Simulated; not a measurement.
All-electron atom: P in [He] 2s2 2p5 3s2 3p3 3d1 (not the ground configuration). Method: Dirac Kohn-Sham, PBE, spin-unpolarised, spherical densities, point nucleus; open shells are shared between the two j in proportion to 2j + 1; computed with a radial shooting solver on a logarithmic mesh with Libxc functionals.

X-ray form factor f0, the Fourier transform of the density (f0(0) = 15):

| sin(theta)/lambda (1/angstrom) | f0 (electrons) |
|---|---|
| 0.05 | 13.978 |
| 0.1 | 12.673 |
| 0.15 | 11.282 |
| 0.2 | 9.967 |
| 0.25 | 8.881 |
| 0.3 | 8.047 |
| 0.4 | 6.926 |
| 0.5 | 6.148 |
| 0.6 | 5.451 |
| 0.8 | 4.137 |
| 1 | 3.081 |
| 1.25 | 2.225 |
| 1.5 | 1.753 |
| 2 | 1.339 |

Timing: the run behind this needed 0.12 s of wall time on one thread (processor not recorded).
